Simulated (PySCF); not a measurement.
Isomers of C6H11FOSi, mass 146.056 u with the commonest isotopes. Level of theory: PBE0/pcSseg-1 in PySCF (dipole) on a GFN2-xTB geometry, gas phase. One conformer each, none proved a minimum here; rigid rotors.

Task: Order these by out-of-plane moment Σ m c² = (Ia + Ib − Ic)/2, smallest first.
A. `[CH3:1][O:2][SiH2:3]/[CH:4]=[CH:5]/[CH:6]=[C:7](\[CH3:8])[F:9]` with C1–O2–Si3–C4 180°, O2–Si3–C4–C5 0°, C4–C5–C6–C7 180°
B. `[CH2:1]=[C:2]([CH3:3])[C@@:4]1([F:5])[SiH2:6][C@@H:7]1[O:8][CH3:9]` with C1–C2–C4–F5 175°, Si6–C7–O8–C9 -153°
C. `[CH2:1]=[CH:2][C:3](=[O:4])[Si@@H:5]([F:6])[CH2:7][CH2:8][CH3:9]` with C1–C2–C3–O4 -3°, C2–C3–Si5–F6 13°, C3–Si5–C7–C8 -170°, Si5–C7–C8–C9 -66°
D. `[CH3:1][CH:2]([CH3:3])/[CH:4]=[C:5](\[SiH3:6])[C:7](=[O:8])[F:9]` with C1–C2–C4–C5 -121°, C4–C5–C7–O8 -174°
E. `[CH3:1][O:2][SiH2:3][CH2:4]/[CH:5]=[CH:6]\[CH:7]=[CH:8]\[F:9]` with C1–O2–Si3–C4 178°, O2–Si3–C4–C5 179°, Si3–C4–C5–C6 -90°, C5–C6–C7–C8 -178°

Result: A (6.00 u·Å²), E (29.55 u·Å²), C (36.17 u·Å²), D (57.10 u·Å²), B (97.38 u·Å²).

Task: Order these by rotational constant C, largest first.
A. `[CH3:1][O:2][SiH2:3][CH2:4]/[CH:5]=[CH:6]\[CH:7]=[CH:8]\[F:9]` with C1–O2–Si3–C4 178°, O2–Si3–C4–C5 179°, Si3–C4–C5–C6 -90°, C5–C6–C7–C8 -178°
B. `[CH2:1]=[CH:2][C:3](=[O:4])[Si@@H:5]([F:6])[CH2:7][CH2:8][CH3:9]` with C1–C2–C3–O4 -3°, C2–C3–Si5–F6 13°, C3–Si5–C7–C8 -170°, Si5–C7–C8–C9 -66°
C. `[CH2:1]=[C:2]([CH3:3])[C@@:4]1([F:5])[SiH2:6][C@@H:7]1[O:8][CH3:9]` with C1–C2–C4–F5 175°, Si6–C7–O8–C9 -153°
D. `[CH3:1][O:2][SiH2:3]/[CH:4]=[CH:5]/[CH:6]=[C:7](\[CH3:8])[F:9]` with C1–O2–Si3–C4 180°, O2–Si3–C4–C5 0°, C4–C5–C6–C7 180°
E. `[CH3:1][CH:2]([CH3:3])/[CH:4]=[C:5](\[SiH3:6])[C:7](=[O:8])[F:9]` with C1–C2–C4–C5 -121°, C4–C5–C7–O8 -174°

Result: C (928.9 MHz), E (658.3 MHz), B (584.4 MHz), A (433.2 MHz), D (415.8 MHz).

Task: Order these by radius of gyration √(Σ m r²/M), smallest first.
A. `[CH2:1]=[CH:2][C:3](=[O:4])[Si@@H:5]([F:6])[CH2:7][CH2:8][CH3:9]` with C1–C2–C3–O4 -3°, C2–C3–Si5–F6 13°, C3–Si5–C7–C8 -170°, Si5–C7–C8–C9 -66°
B. `[CH3:1][O:2][SiH2:3][CH2:4]/[CH:5]=[CH:6]\[CH:7]=[CH:8]\[F:9]` with C1–O2–Si3–C4 178°, O2–Si3–C4–C5 179°, Si3–C4–C5–C6 -90°, C5–C6–C7–C8 -178°
C. `[CH3:1][CH:2]([CH3:3])/[CH:4]=[C:5](\[SiH3:6])[C:7](=[O:8])[F:9]` with C1–C2–C4–C5 -121°, C4–C5–C7–O8 -174°
D. `[CH3:1][O:2][SiH2:3]/[CH:4]=[CH:5]/[CH:6]=[C:7](\[CH3:8])[F:9]` with C1–O2–Si3–C4 180°, O2–Si3–C4–C5 0°, C4–C5–C6–C7 180°
E. `[CH2:1]=[C:2]([CH3:3])[C@@:4]1([F:5])[SiH2:6][C@@H:7]1[O:8][CH3:9]` with C1–C2–C4–F5 175°, Si6–C7–O8–C9 -153°

Result: E (2.096 Å), C (2.376 Å), A (2.484 Å), B (2.862 Å), D (2.892 Å).

```json
{"SMILES": "CO[SiH2]C/C=C\\C=C\\F", "point group": "C1", "Ia (u·Å²)": "209.40", "Ib (u·Å²)": "1016.42", "Ic (u·Å²)": "1166.73", "κ": "-0.94", "μa (D)": "1.50", "μb (D)": "0.78", "μc (D)": "0.79"}
{"SMILES": "C=CC(=O)[Si@@H](F)CCC", "point group": "C1", "Ia (u·Å²)": "164.82", "Ib (u·Å²)": "772.32", "Ic (u·Å²)": "864.82", "κ": "-0.94", "μa (D)": "0.28", "μb (D)": "0.64", "μc (D)": "0.33"}
{"SMILES": "CC(C)/C=C(\\[SiH3])C(=O)F", "point group": "C1", "Ia (u·Å²)": "279.13", "Ib (u·Å²)": "602.73", "Ic (u·Å²)": "767.66", "κ": "-0.69", "μa (D)": "4.28", "μb (D)": "0.75", "μc (D)": "0.05"}
{"SMILES": "CO[SiH2]/C=C/C=C(\\C)F", "point group": "Cs", "Ia (u·Å²)": "164.45", "Ib (u·Å²)": "1062.95", "Ic (u·Å²)": "1215.40", "κ": "-0.96", "μa (D)": "1.41", "μb (D)": "1.63", "μc (D)": "0.00"}
{"SMILES": "C=C(C)[C@@]1(F)[SiH2][C@@H]1OC", "point group": "C1", "Ia (u·Å²)": "294.55", "Ib (u·Å²)": "444.26", "Ic (u·Å²)": "544.05", "κ": "-0.47", "μa (D)": "0.65", "μb (D)": "0.30", "μc (D)": "0.89"}
```

Cost: 5 timed runs behind this (PBE0/pcSseg-1 NMR shielding; inputs of 20 atoms) needed 78 s to 2.3 min of wall time each (median 86 s), on one thread of Arm Neoverse N1 or Intel Xeon at 2.5 GHz (where recorded). Some hosts were shared with other jobs, which can slow a run.
